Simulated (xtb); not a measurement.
xtb input (GFN1-xTB):

```bash
xtb mol.xyz --gfn 1 --sp --chrg -2 --uhf 0
```
mol.xyz:
```
2

C     -0.00000000    -0.00000000    -0.63472800
C      0.00000000     0.00000000     0.63472800
```

End of the output:

```
         :::::::::::::::::::::::::::::::::::::::::::::::::::::
         ::                     SUMMARY                     ::
         :::::::::::::::::::::::::::::::::::::::::::::::::::::
         :: total energy              -4.051085669128 Eh    ::
         :: gradient norm              0.016361935484 Eh/a0 ::
         :: HOMO-LUMO gap              4.264199966124 eV    ::
         ::.................................................::
         :: SCC energy                -4.120651208608 Eh    ::
         :: -> electrostatic           0.684567314855 Eh    ::
         :: repulsion energy           0.069811100902 Eh    ::
         :: dispersion energy         -0.000245561422 Eh    ::
         :: halogen bond corr.         0.000000000000 Eh    ::
         :: add. restraining           0.000000000000 Eh    ::
         :: total charge              -2.000000000000 e     ::
         :::::::::::::::::::::::::::::::::::::::::::::::::::::

           -------------------------------------------------
          |                Property Printout                |
           -------------------------------------------------

    * Orbital Energies and Occupations

         #    Occupation            Energy/Eh            Energy/eV
      -------------------------------------------------------------
         1        2.0000            0.0460526               1.2532
         2        2.0000            0.1807272               4.9178
         3        2.0000            0.1974371               5.3725
         4        2.0000            0.1974371               5.3725
         5        2.0000            0.2723049               7.4098 (HOMO)
         6                          0.4290113              11.6740 (LUMO)
         7                          0.4290113              11.6740
         8                          1.3833621              37.6432
      -------------------------------------------------------------
                  HL-Gap            0.1567065 Eh            4.2642 eV
             Fermi-level            0.3506581 Eh            9.5419 eV

  Mulliken/CM5 charges         n(s)   n(p)   n(d)
     1C    -1.00000 -1.00000   1.626  3.374  0.000
     2C    -1.00000 -1.00000   1.626  3.374  0.000

Wiberg/Mayer (AO) data.
largest (>0.10) Wiberg bond orders for each atom

 ---------------------------------------------------------------------------
     #   Z sym  total        # sym  WBO       # sym  WBO       # sym  WBO
 ---------------------------------------------------------------------------
     1   6 C    3.000 --     2 C    3.000
     2   6 C    3.000 --     1 C    3.000
 ---------------------------------------------------------------------------

Topologies differ in total number of bonds
Writing topology from bond orders to xtbtopo.mol

 dipole moment from electron density (au)
     X       Y       Z
  -0.0000   0.0000  -0.0000  total (Debye):    0.000

           -------------------------------------------------
          | TOTAL ENERGY               -4.051085669128 Eh   |
          | GRADIENT NORM               0.016361935484 Eh/α |
          | HOMO-LUMO GAP               4.264199966124 eV   |
           -------------------------------------------------

------------------------------------------------------------------------
Note: The following floating-point exceptions are signalling: IEEE_DENORMAL
normal termination of xtb
------------------------------------------------------------------------
 total:
 SCF:
```
